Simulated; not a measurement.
**Nudged elastic band run: BBrF2H2**

input.yaml

```yaml
crystal:
  periodic: [false, false, false]
  atoms:
    - { symbol: B, position_ang: [-0.016551, 0.585013, -0.251315] }
    - { symbol: H, position_ang: [-0.023485, 0.97154, 0.873122] }
    - { symbol: F, position_ang: [1.103532, 0.417052, -0.896751] }
    - { symbol: F, position_ang: [-1.129755, 0.345189, -0.885889] }
    - { symbol: Br, position_ang: [0.097456, -2.872232, 1.226867] }
    - { symbol: H, position_ang: [0.104802, -2.531862, 2.593165] }
basis:
  gaussian: { orbitals: def2-SVP }
hamiltonian:
  xc: hf
neb:
  order_check: false
  images: 7
  f_tol: 0.05
  max_iterations: 60
  optimiser: fire
  climbing: true
  final_atoms:
    - { symbol: B, position_ang: [0.01994865, -0.59049669, -0.68763225] }
    - { symbol: H, position_ang: [-0.00126196, 0.30663101, 2.63460256] }
    - { symbol: F, position_ang: [1.11891702, 0.09244412, -0.76994817] }
    - { symbol: F, position_ang: [-1.11552938, 0.03313426, -0.74154431] }
    - { symbol: Br, position_ang: [0.07308439, -2.49228012, -0.49573508] }
    - { symbol: H, position_ang: [0.04084027, -0.43473257, 2.71945625] }
  initial_path:
    images:
      - { positions_ang: [[-0.016551, 0.585013, -0.251315], [-0.023485, 0.97154, 0.873122], [1.103532, 0.417052, -0.896751], [-1.129755, 0.345189, -0.885889], [0.097456, -2.872232, 1.226867], [0.104802, -2.531862, 2.593165]] }
      - { positions_ang: [[-0.01271851, 0.44244597, -0.18404296], [-0.01740824, 0.71924876, 1.04406177], [1.11289937, 0.32245071, -0.83339133], [-1.13361494, 0.2678246, -0.82451093], [0.09816409, -2.71103369, 1.09006859], [0.08867722, -2.12623635, 2.36701386]] }
      - { positions_ang: [[-0.00888601, 0.29987895, -0.11677092], [-0.01133147, 0.46695753, 1.21500155], [1.12226675, 0.22784941, -0.77003166], [-1.13747488, 0.19046019, -0.76313286], [0.09887218, -2.54983538, 0.95327017], [0.07255244, -1.7206107, 2.14086273]] }
      - { positions_ang: [[-0.00505352, 0.15731192, -0.04949888], [-0.00525471, 0.21466629, 1.38594132], [1.13163412, 0.13324812, -0.706672], [-1.14133482, 0.11309579, -0.70175479], [0.09958027, -2.38863706, 0.81647176], [0.05642765, -1.31498506, 1.91471159]] }
      - { positions_ang: [[-0.00122103, 0.01474489, 0.01777316], [0.00082206, -0.03762494, 1.55688109], [1.14100149, 0.03864682, -0.64331233], [-1.14519476, 0.03573139, -0.64037672], [0.10028836, -2.22743875, 0.67967335], [0.04030287, -0.90935941, 1.68856045]] }
      - { positions_ang: [[0.00407139, -0.13656551, -0.15857819], [0.00030106, 0.04843905, 1.82631146], [1.13548038, 0.05209615, -0.67497129], [-1.13777842, 0.03508211, -0.66566862], [0.09348737, -2.29364909, 0.38582124], [0.04043722, -0.7907027, 1.9462844]] }
      - { positions_ang: [[0.00936381, -0.2878759, -0.33492955], [-0.00021995, 0.13450303, 2.09574182], [1.12995926, 0.06554547, -0.70663025], [-1.13036207, 0.03443282, -0.69096051], [0.08668638, -2.35985944, 0.09196913], [0.04057157, -0.67204599, 2.20400835]] }
      - { positions_ang: [[0.01465623, -0.4391863, -0.5112809], [-0.00074095, 0.22056702, 2.36517219], [1.12443814, 0.07899479, -0.73828921], [-1.12294573, 0.03378354, -0.71625241], [0.07988538, -2.42606978, -0.20188297], [0.04070592, -0.55338928, 2.4617323]] }
      - { positions_ang: [[0.01994865, -0.59049669, -0.68763225], [-0.00126196, 0.30663101, 2.63460256], [1.11891702, 0.09244412, -0.76994817], [-1.11552938, 0.03313426, -0.74154431], [0.07308439, -2.49228012, -0.49573508], [0.04084027, -0.43473257, 2.71945625]] }
```

Run as:

```bash
$ dft run input.yaml --threads 1 --pin off --max-ram 2048MiB --backend cpu --events-out ev --progress --plain --runs-dir out
```

Output, in part (warnings, iteration lines, the closing report on the highest movable image, with atoms numbered from 0):

```
NEB end point (image 0): max|allowed force component| = 2.124e-3 eV/Å (the criterion of neb.relax_end_points is 1.000e-2)
NEB end point (image 8): max|allowed force component| = 1.810e-2 eV/Å (the criterion of neb.relax_end_points is 1.000e-2)
NEB iter   1: max|band force component| = 6.325e0 eV/Å  barrier→ = 3.5744 eV  barrier← = 3.7505 eV  Δτ_max = 0.0922 Å  (320 SCF iters)
NEB iter   2: max|band force component| = 3.808e0 eV/Å  barrier→ = 3.0586 eV  barrier← = 3.2347 eV  Δτ_max = 0.0565 Å  (241 SCF iters)
NEB iter   3: max|band force component| = 2.751e0 eV/Å  barrier→ = 2.8030 eV  barrier← = 2.9791 eV  Δτ_max = 0.0965 Å  (247 SCF iters)
NEB iter   4: max|band force component| = 1.172e0 eV/Å  barrier→ = 2.4865 eV  barrier← = 2.6627 eV  Δτ_max = 0.0177 Å  (242 SCF iters)
NEB iter   5: max|band force component| = 1.124e0 eV/Å  barrier→ = 2.4078 eV  barrier← = 2.5839 eV  Δτ_max = 0.0175 Å  (248 SCF iters)
NEB iter   6: max|band force component| = 1.092e0 eV/Å  barrier→ = 2.3423 eV  barrier← = 2.5184 eV  Δτ_max = 0.0347 Å  (242 SCF iters)
NEB iter   7: max|band force component| = 1.012e0 eV/Å  barrier→ = 2.2324 eV  barrier← = 2.4085 eV  Δτ_max = 0.0158 Å  (244 SCF iters)
NEB iter   8: max|band force component| = 9.683e-1 eV/Å  barrier→ = 2.1926 eV  barrier← = 2.3688 eV  Δτ_max = 0.0150 Å  (242 SCF iters)
NEB iter   9: max|band force component| = 9.200e-1 eV/Å  barrier→ = 2.1588 eV  barrier← = 2.3349 eV  Δτ_max = 0.0291 Å  (243 SCF iters)
NEB iter  10: max|band force component| = 8.082e-1 eV/Å  barrier→ = 2.1025 eV  barrier← = 2.2786 eV  Δτ_max = 0.0411 Å  (239 SCF iters)
NEB iter  11: max|band force component| = 6.012e-1 eV/Å  barrier→ = 2.0448 eV  barrier← = 2.2209 eV  Δτ_max = 0.0492 Å  (236 SCF iters)
NEB iter  12: max|band force component| = 5.529e-1 eV/Å  barrier→ = 2.0102 eV  barrier← = 2.1863 eV  Δτ_max = 0.0499 Å  (238 SCF iters)
NEB iter  13: max|band force component| = 5.098e-1 eV/Å  barrier→ = 2.0107 eV  barrier← = 2.1868 eV  Δτ_max = 0.0074 Å  (238 SCF iters)
NEB iter  14: max|band force component| = 4.296e-1 eV/Å  barrier→ = 2.0054 eV  barrier← = 2.1815 eV  CI = image 4  Δτ_max = 0.0136 Å  (241 SCF iters)
NEB iter  15: max|band force component| = 3.178e-1 eV/Å  barrier→ = 2.0014 eV  barrier← = 2.1775 eV  CI = image 4  Δτ_max = 0.0182 Å  (239 SCF iters)
NEB iter  16: max|band force component| = 2.381e-1 eV/Å  barrier→ = 2.0020 eV  barrier← = 2.1781 eV  CI = image 4  Δτ_max = 0.0037 Å  (241 SCF iters)
NEB iter  17: max|band force component| = 2.617e-1 eV/Å  barrier→ = 2.0010 eV  barrier← = 2.1771 eV  CI = image 4  Δτ_max = 0.0077 Å  (241 SCF iters)
NEB iter  18: max|band force component| = 2.803e-1 eV/Å  barrier→ = 2.0003 eV  barrier← = 2.1764 eV  CI = image 4  Δτ_max = 0.0119 Å  (239 SCF iters)
NEB iter  19: max|band force component| = 2.590e-1 eV/Å  barrier→ = 2.0005 eV  barrier← = 2.1766 eV  CI = image 4  Δτ_max = 0.0038 Å  (239 SCF iters)
NEB iter  20: max|band force component| = 2.187e-1 eV/Å  barrier→ = 2.0001 eV  barrier← = 2.1763 eV  CI = image 4  Δτ_max = 0.0069 Å  (239 SCF iters)
NEB iter  21: max|band force component| = 1.816e-1 eV/Å  barrier→ = 1.9999 eV  barrier← = 2.1760 eV  CI = image 4  Δτ_max = 0.0093 Å  (238 SCF iters)
NEB iter  22: max|band force component| = 1.665e-1 eV/Å  barrier→ = 2.0001 eV  barrier← = 2.1762 eV  CI = image 4  Δτ_max = 0.0028 Å  (238 SCF iters)
NEB iter  23: max|band force component| = 1.645e-1 eV/Å  barrier→ = 1.9999 eV  barrier← = 2.1761 eV  CI = image 4  Δτ_max = 0.0055 Å  (238 SCF iters)
NEB iter  24: max|band force component| = 1.593e-1 eV/Å  barrier→ = 1.9999 eV  barrier← = 2.1760 eV  CI = image 4  Δτ_max = 0.0080 Å  (238 SCF iters)
NEB iter  25: max|band force component| = 1.495e-1 eV/Å  barrier→ = 1.9999 eV  barrier← = 2.1761 eV  CI = image 4  Δτ_max = 0.0023 Å  (237 SCF iters)
NEB iter  26: max|band force component| = 1.433e-1 eV/Å  barrier→ = 1.9999 eV  barrier← = 2.1760 eV  CI = image 4  Δτ_max = 0.0046 Å  (236 SCF iters)
NEB iter  27: max|band force component| = 1.344e-1 eV/Å  barrier→ = 1.9999 eV  barrier← = 2.1760 eV  CI = image 4  Δτ_max = 0.0068 Å  (239 SCF iters)
NEB iter  28: max|band force component| = 1.270e-1 eV/Å  barrier→ = 1.9999 eV  barrier← = 2.1760 eV  CI = image 4  Δτ_max = 0.0088 Å  (237 SCF iters)
NEB iter  29: max|band force component| = 1.210e-1 eV/Å  barrier→ = 1.9999 eV  barrier← = 2.1760 eV  CI = image 4  Δτ_max = 0.0019 Å  (237 SCF iters)
NEB iter  30: max|band force component| = 1.160e-1 eV/Å  barrier→ = 1.9999 eV  barrier← = 2.1760 eV  CI = image 4  Δτ_max = 0.0037 Å  (234 SCF iters)
NEB iter  31: max|band force component| = 1.087e-1 eV/Å  barrier→ = 1.9998 eV  barrier← = 2.1760 eV  CI = image 4  Δτ_max = 0.0053 Å  (236 SCF iters)
NEB iter  32: max|band force component| = 1.027e-1 eV/Å  barrier→ = 1.9999 eV  barrier← = 2.1760 eV  CI = image 4  Δτ_max = 0.0069 Å  (239 SCF iters)
NEB iter  33: max|band force component| = 9.760e-2 eV/Å  barrier→ = 1.9999 eV  barrier← = 2.1760 eV  CI = image 4  Δτ_max = 0.0085 Å  (239 SCF iters)
NEB iter  34: max|band force component| = 9.039e-2 eV/Å  barrier→ = 1.9999 eV  barrier← = 2.1760 eV  CI = image 4  Δτ_max = 0.0099 Å  (240 SCF iters)
NEB iter  35: max|band force component| = 7.796e-2 eV/Å  barrier→ = 1.9998 eV  barrier← = 2.1760 eV  CI = image 4  Δτ_max = 0.0126 Å  (240 SCF iters)
NEB iter  36: max|band force component| = 6.983e-2 eV/Å  barrier→ = 1.9999 eV  barrier← = 2.1760 eV  CI = image 4  Δτ_max = 0.0158 Å  (239 SCF iters)
NEB iter  37: max|band force component| = 5.508e-2 eV/Å  barrier→ = 1.9998 eV  barrier← = 2.1760 eV  CI = image 4  Δτ_max = 0.0192 Å  (238 SCF iters)
NEB iter  38: max|band force component| = 1.126e-1 eV/Å  barrier→ = 1.9999 eV  barrier← = 2.1760 eV  CI = image 4  Δτ_max = 0.0029 Å  (238 SCF iters)
NEB iter  39: max|band force component| = 2.126e-1 eV/Å  barrier→ = 1.9998 eV  barrier← = 2.1760 eV  CI = image 4  Δτ_max = 0.0014 Å  (236 SCF iters)
NEB iter  40: max|band force component| = 5.783e-2 eV/Å  barrier→ = 1.9998 eV  barrier← = 2.1760 eV  CI = image 4  Δτ_max = 0.0017 Å  (236 SCF iters)
NEB iter  41: max|band force component| = 1.340e-1 eV/Å  barrier→ = 1.9998 eV  barrier← = 2.1760 eV  CI = image 4  Δτ_max = 0.0002 Å  (238 SCF iters)
NEB iter  42: max|band force component| = 1.098e-1 eV/Å  barrier→ = 1.9998 eV  barrier← = 2.1760 eV  CI = image 4  Δτ_max = 0.0004 Å  (233 SCF iters)
NEB iter  43: max|band force component| = 6.585e-2 eV/Å  barrier→ = 1.9998 eV  barrier← = 2.1760 eV  CI = image 4  Δτ_max = 0.0005 Å  (236 SCF iters)
NEB iter  44: max|band force component| = 5.348e-2 eV/Å  barrier→ = 1.9998 eV  barrier← = 2.1760 eV  CI = image 4  Δτ_max = 0.0005 Å  (235 SCF iters)
NEB iter  45: max|band force component| = 5.327e-2 eV/Å  barrier→ = 1.9998 eV  barrier← = 2.1760 eV  CI = image 4  Δτ_max = 0.0001 Å  (234 SCF iters)
NEB iter  46: max|band force component| = 5.322e-2 eV/Å  barrier→ = 1.9998 eV  barrier← = 2.1760 eV  CI = image 4  Δτ_max = 0.0002 Å  (231 SCF iters)
NEB iter  47: max|band force component| = 5.313e-2 eV/Å  barrier→ = 1.9998 eV  barrier← = 2.1760 eV  CI = image 4  Δτ_max = 0.0003 Å  (232 SCF iters)
NEB iter  48: max|band force component| = 5.299e-2 eV/Å  barrier→ = 1.9998 eV  barrier← = 2.1760 eV  CI = image 4  Δτ_max = 0.0004 Å  (233 SCF iters)
NEB iter  49: max|band force component| = 5.280e-2 eV/Å  barrier→ = 1.9998 eV  barrier← = 2.1760 eV  CI = image 4  Δτ_max = 0.0005 Å  (234 SCF iters)
NEB iter  50: max|band force component| = 5.257e-2 eV/Å  barrier→ = 1.9998 eV  barrier← = 2.1760 eV  CI = image 4  Δτ_max = 0.0005 Å  (231 SCF iters)
NEB iter  51: max|band force component| = 5.229e-2 eV/Å  barrier→ = 1.9998 eV  barrier← = 2.1760 eV  CI = image 4  Δτ_max = 0.0007 Å  (231 SCF iters)
NEB iter  52: max|band force component| = 5.193e-2 eV/Å  barrier→ = 1.9998 eV  barrier← = 2.1760 eV  CI = image 4  Δτ_max = 0.0009 Å  (232 SCF iters)
NEB iter  53: max|band force component| = 5.147e-2 eV/Å  barrier→ = 1.9998 eV  barrier← = 2.1760 eV  CI = image 4  Δτ_max = 0.0011 Å  (235 SCF iters)
NEB iter  54: max|band force component| = 5.089e-2 eV/Å  barrier→ = 1.9998 eV  barrier← = 2.1760 eV  CI = image 4  Δτ_max = 0.0015 Å  (235 SCF iters)
NEB iter  55: max|band force component| = 5.016e-2 eV/Å  barrier→ = 1.9998 eV  barrier← = 2.1760 eV  CI = image 4  Δτ_max = 0.0018 Å  (235 SCF iters)
NEB iter  56: max|band force component| = 4.927e-2 eV/Å  barrier→ = 1.9998 eV  barrier← = 2.1760 eV  CI = image 4  Δτ_max = 0.0000 Å  (612 SCF iters)
Total energy: -76101.99555308 eV, -2796.6967527903 hartree
Atom 0 at     0.011580    -0.178154     0.103513 Å, force    -0.001176     0.000232     0.000376 eV/Å
Atom 1 at     0.006954     0.165702     1.380290 Å, force    -0.000262    -0.000288    -0.000315 eV/Å
Atom 2 at     1.145412     0.125444    -0.468205 Å, force     0.000293    -0.000395    -0.000296 eV/Å
Atom 3 at    -1.142647     0.059045    -0.458778 Å, force     0.000741     0.000228     0.000285 eV/Å
Atom 4 at     0.078681    -2.418447     0.699035 Å, force     0.000388    -0.000020    -0.000082 eV/Å
Atom 5 at     0.036019    -0.838890     1.403344 Å, force     0.000016     0.000243     0.000032 eV/Å
Dipole moment:    -0.006396     0.277537     0.380168 e Å
```

It converged. Neighbouring images differ by up to 1.5 eV, so the band resolves the path poorly. Another band between the same ends (7 images) ends at a top of the same energy, where a vibrational analysis finds 1 clearly imaginary mode. The orbitals stay closed-shell, which can raise the energy where a bond breaks towards radicals; this wasn't checked here.

Final band (atoms are numbered from 1 in the order of the input):

```csv
image,path coordinate (Å),energy (eV),B1–H2 (Å),Br5–H6 (Å),B1–Br5 (Å)
0,0.00,0.00,1.19,1.41,3.76
1,0.69,0.02,1.19,1.41,3.46
2,1.37,0.11,1.19,1.41,3.28
3,2.06,0.54,1.20,1.42,2.87
4,2.74,2.00,1.32,1.73,2.32
5,3.37,0.65,1.80,2.25,1.99
6,4.01,-0.01,2.36,2.81,1.92
7,4.64,-0.15,2.91,3.23,1.91
8,5.28,-0.18,3.44,3.82,1.91
```

Time of the run: 9.9 min on 1 thread of Arm Neoverse V1, with other jobs on the host, peak memory 0.16 GiB.
